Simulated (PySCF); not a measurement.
Someone meant to run CASSCF(3,4)/STO-3G (PySCF) on NP, charge -1, doublet, at a GFN2-xTB geometry (a state made from the parent by changing its charge; the spin is typed, not shown lowest) (a gas-phase anion, which may not be bound at this level).

PySCF was given this input:
```python
from pyscf import gto, scf, mcscf
import numpy

mol = gto.Mole()
mol.atom = '''
    N    -0.000000   -0.000000   -1.033215
    P     0.000000    0.000000    0.482167
'''
mol.basis = 'sto-3g'
mol.charge = -1
mol.spin = 1
mol.verbose = 4
mol.build()

mf = scf.ROHF(mol)
mf.kernel()
mc = mcscf.CASSCF(mf, 4, 3)
mc.fix_spin_(ss=0.75)
mc.max_cycle_macro = 1
mc.kernel()
occ = numpy.linalg.eigvalsh(mc.fcisolver.make_rdm1(mc.ci, mc.ncas, mc.nelecas))[::-1]
ss = mc.fcisolver.spin_square(mc.ci, mc.ncas, mc.nelecas)[0]
print('natural occupations', occ.round(4), ' <S^2>', round(ss, 4))
```

It wrote (shortened):

```
******** <class 'pyscf.mcscf.mc1step.CASSCF'> ********
CAS (2e+1e, 4o), ncore = 10, nvir = 0
max_cycle_macro = 1
max_cycle_micro = 4
conv_tol = 1e-07
conv_tol_grad = None
orbital rotation max_stepsize = 0.02
orbital rotation threshold for CI restart = 0.01
augmented hessian ah_max_cycle = 30
augmented hessian ah_conv_tol = 1e-12
augmented hessian ah_linear dependence = 1e-14
augmented hessian ah_level shift = 1e-08
augmented hessian ah_start_tol = 2.5
augmented hessian ah_start_cycle = 3
augmented hessian ah_grad_trust_region = 3
kf_trust_region = 3
kf_interval = 4
ci_response_space = 4
ci_grad_trust_region = 3
with_dep4 0
natorb = False
canonicalization = True
sorting_mo_energy = False
ao2mo_level = 2
internal_rotation = False
******** <class 'pyscf.fci.addons.SpinPenaltyFCISolver'> ********
max. cycles = 50
conv_tol = 1e-08
davidson only = True
linear dependence = 1e-12
level shift = 0.001
max iter space = 12
nroots = 1
pspace_size = 400
spin = None
CASCI E = -390.397725904465  S^2 = 0.7500000
Set conv_tol_grad to 0.000316228
macro iter   1 ( 10 JK    4 micro), CASSCF E = -390.397824362551  dE = -9.84580856e-05  S^2 = 0.7500000
               |grad[o]|=0.013  |grad[c]|=0.00043  |ddm|= 0.01  |maxRot[o]|=0.0057
1-step CASSCF not converged,   1 macro ( 10 JK   4 micro) steps
CASSCF canonicalization
Density matrix diagonal elements [1.84058815e+00 1.00000000e+00 1.59063151e-01 3.48700102e-04]
CASSCF energy = -390.397824362551
CASCI E = -390.397824362551  E(CI) = -1.04705284217312  S^2 = 0.7500000
natural occupations [1.8409e+00 1.0000e+00 1.5880e-01 3.0000e-04]  <S^2> 0.75
```

### Question
Why isn't this the intended calculation, and what should change?

### Answer
max_cycle_macro is too small. The run doesn't converge: `1-step CASSCF not converged,   1 macro ( 10 JK   4 micro) steps`. Mend: leave the default.
```diff
 mc.fix_spin_(ss=0.75)
-mc.max_cycle_macro = 1
 mc.kernel()
```
The mended run converges to -390.39782 Eh.
